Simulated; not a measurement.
Neutral hydrogen, 1 electrons, occupied as 2p1 (not the ground configuration).

Calculated with a radial shooting solver on a logarithmic mesh with Libxc functionals: non-relativistic Kohn-Sham, PBE, spin-polarised, spherical densities, point nucleus; open shells are filled with parallel spins first.

Energy parts (eV):
| part | energy |
|---|---|
| total | -3.489 |
| kinetic | 3.391 |
| electron-nucleus | -6.788 |
| Hartree | 2.487 |
| exchange-correlation | -2.580 |

Orbitals (lengths in bohr, moments of r in powers of bohr):
orbital,occ.,eigenvalue (eV),<r^2>
2p up,1,-1.7511,29.66

The highest occupied level is 2p up at -1.751 eV. Summed over all electrons, <r^2> = 29.66 bohr^2, which gives a Langevin (diamagnetic) susceptibility term of -23.5 x 10^-6 cm^3/mol. Virial ratio -V/T = 2.02903.

Run on one thread of a shared host, so times are rough (Intel(R) Xeon(R) Platinum 8259CL CPU @ 2.50GHz): 0.05 s of CPU time, 0.05 s wall, 13 iterations on 2496 mesh points.
